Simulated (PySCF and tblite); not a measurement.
The numbers below are computed, except where a source is named.
System: C3H8AsBF2, numbered as in [BH2:1][AsH:2][CH2:3][CH2:4][CH:5]([F:6])[F:7].

Level: PBE0/pcSseg-1 + D3(BJ) on GFN2-xTB stationary points, with GFN2-xTB thermal terms. Rates follow Eyring's equation with the number of equivalent paths and no tunnelling. Programs: tblite and PySCF.

Spin–orbit effects of heavy atoms on shieldings are missing.

(1) How high is the barrier to the pyramidal inversion at As2, through which structure does it pass, and what rate follows at 298 K?

## Answers

(1) The electronic barrier is 5.5 kcal/mol and ΔG‡(298 K) 5.7 kcal/mol, over a C1 saddle with an imaginary mode of 340i cm⁻¹ (GFN2-xTB). With 1 equivalent path, k is 3.9×10⁸ s⁻¹, a mean lifetime of the start of 2.6 ns against this motion. The end lies 0.2 kcal/mol below the start in free energy.

Run time: the calculation behind this (15 atoms in its input) took 74 s of wall time on one thread of Arm Neoverse V2, with a peak memory of 0.98 GiB. The host was shared with other jobs, which can slow a run.
